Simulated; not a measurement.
Program: an electronic-structure code.

Input file:

```yaml
crystal:
  periodic: [false, false, false]
  atoms:
    - { symbol: O, position_ang: [-1.414985, 1.181083, -0.088215] }
    - { symbol: Si, position_ang: [0.036733, 0.713425, 0.427978] }
    - { symbol: C, position_ang: [0.310837, -1.088658, 0.474154] }
    - { symbol: S, position_ang: [1.151789, -0.579183, -1.133532] }
    - { symbol: H, position_ang: [-1.685282, 2.093565, -0.255008] }
    - { symbol: H, position_ang: [0.970309, 1.666773, 1.047403] }
    - { symbol: H, position_ang: [-0.514998, -1.794312, 0.31664] }
    - { symbol: H, position_ang: [1.081399, -1.487879, 1.147761] }
    - { symbol: H, position_ang: [0.064198, -0.704823, -1.937181] }
total_charge: 1
magnetization:
  spin_polarized: true
basis:
  gaussian: { orbitals: def2-SVP }
hamiltonian:
  xc: pbe0
neb:
  order_check: false
  images: 0
  f_tol: 0.05
  max_iterations: 8
  final_atoms:
    - { symbol: O, position_ang: [-0.81847927, 1.35707712, 0.06729588] }
    - { symbol: Si, position_ang: [1.08075337, 0.81561237, 0.43266501] }
    - { symbol: C, position_ang: [0.57824433, -1.0148786, 0.49636384] }
    - { symbol: S, position_ang: [1.02617759, -0.87161633, -1.28472625] }
    - { symbol: H, position_ang: [-0.99089458, 2.28792181, -0.15502791] }
    - { symbol: H, position_ang: [-1.58052512, 1.01635036, 0.56720846] }
    - { symbol: H, position_ang: [-0.43066716, -1.4147346, 0.66581029] }
    - { symbol: H, position_ang: [1.3249048, -1.67418842, 0.96451434] }
    - { symbol: H, position_ang: [-0.18951395, -0.5015527, -1.75410367] }
  initial_path:
    images:
      - { positions_ang: [[-1.414985, 1.181083, -0.088215], [0.036733, 0.713425, 0.427978], [0.310837, -1.088658, 0.474154], [1.151789, -0.579183, -1.133532], [-1.685282, 2.093565, -0.255008], [0.970309, 1.666773, 1.047403], [-0.514998, -1.794312, 0.31664], [1.081399, -1.487879, 1.147761], [0.064198, -0.704823, -1.937181]] }
      - { positions_ang: [[-1.3136188, 1.21264326, -0.04670288], [0.12428798, 0.71941195, 0.45701759], [0.33377429, -1.09774832, 0.46476703], [1.15310348, -0.6328378, -1.16026234], [-1.61329843, 2.11085259, -0.22120036], [0.69089504, 1.71316183, 0.99417495], [-0.51823002, -1.76528953, 0.32777695], [1.0920805, -1.53398034, 1.11935661], [0.05100596, -0.72622264, -1.93492755]] }
      - { positions_ang: [[-1.2122526, 1.24420352, -0.00519075], [0.21184297, 0.7253989, 0.48605718], [0.35671158, -1.10683864, 0.45538005], [1.15441795, -0.68649259, -1.18699268], [-1.54131486, 2.12814018, -0.18739272], [0.41148107, 1.75955065, 0.94094691], [-0.52146204, -1.73626706, 0.3389139], [1.102762, -1.58008168, 1.09095222], [0.03781393, -0.74762228, -1.93267409]] }
      - { positions_ang: [[-1.1108864, 1.27576378, 0.03632137], [0.29939795, 0.73138586, 0.51509677], [0.37964887, -1.11592896, 0.44599308], [1.15573243, -0.74014739, -1.21372302], [-1.4693313, 2.14542776, -0.15358509], [0.13206711, 1.80593948, 0.88771886], [-0.52469406, -1.70724459, 0.35005084], [1.1134435, -1.62618301, 1.06254782], [0.02462189, -0.76902192, -1.93042064]] }
      - { positions_ang: [[-1.0095202, 1.30732404, 0.0778335], [0.38695294, 0.73737281, 0.54413636], [0.40258616, -1.12501928, 0.4366061], [1.15704691, -0.79380219, -1.24045336], [-1.39734773, 2.16271535, -0.11977745], [-0.14734685, 1.8523283, 0.83449081], [-0.52792608, -1.67822213, 0.36118779], [1.124125, -1.67228435, 1.03414343], [0.01142985, -0.79042156, -1.92816718]] }
      - { positions_ang: [[-0.96175997, 1.31976231, 0.07519909], [0.56040305, 0.7569327, 0.51626852], [0.4465007, -1.09748411, 0.45154554], [1.12432958, -0.81325572, -1.25152158], [-1.29573444, 2.19401697, -0.12859006], [-0.50564142, 1.64333382, 0.76767023], [-0.50361135, -1.61235024, 0.43734342], [1.17431995, -1.67276037, 1.01673616], [-0.0388061, -0.71820434, -1.88465131]] }
      - { positions_ang: [[-0.91399973, 1.33220058, 0.07256469], [0.73385316, 0.77649259, 0.48840068], [0.49041525, -1.06994894, 0.46648497], [1.09161225, -0.83270926, -1.2625898], [-1.19412116, 2.22531858, -0.13740268], [-0.86393599, 1.43433933, 0.70084964], [-0.47929662, -1.54647836, 0.51349904], [1.2245149, -1.67323639, 0.99932889], [-0.08904205, -0.64598713, -1.84113543]] }
      - { positions_ang: [[-0.8662395, 1.34463885, 0.06993028], [0.90730326, 0.79605248, 0.46053285], [0.53432979, -1.04241377, 0.4814244], [1.05889492, -0.85216279, -1.27365803], [-1.09250787, 2.25662019, -0.14621529], [-1.22223056, 1.22534485, 0.63402905], [-0.45498189, -1.48060648, 0.58965467], [1.27470985, -1.67371241, 0.98192162], [-0.139278, -0.57376992, -1.79761955]] }
      - { positions_ang: [[-0.81847927, 1.35707712, 0.06729588], [1.08075337, 0.81561237, 0.43266501], [0.57824433, -1.0148786, 0.49636384], [1.02617759, -0.87161633, -1.28472625], [-0.99089458, 2.28792181, -0.15502791], [-1.58052512, 1.01635036, 0.56720846], [-0.43066716, -1.4147346, 0.66581029], [1.3249048, -1.67418842, 0.96451434], [-0.18951395, -0.5015527, -1.75410367]] }
```

Launched with:

```bash
$ dft run input.yaml --threads 2 --pin off --max-ram 3072MiB --backend cpu --events-out ev --progress --plain --runs-dir out
```

Q: What happens when this is run?

A: The program refused the input.

```
Error: 2 input errors — fix all and re-run
  1. invalid value for `neb.images`: must be ≥ 1; got 0
  2. invalid value for `neb.initial_path`: its number of entries is 9 where neb.images is 0 — a listed band holds both endpoints and every movable image in path order, neb.images + 2 = 2 entries, and is never re-spaced: set neb.images to 7, or list 2 entries
```

The PBE0/def2-SVP path search behind this (9 atoms in its input) lasted 0.02 s of wall time on 2 threads of Arm Neoverse V2. The host was shared, so the time is rough. The program was a development build.
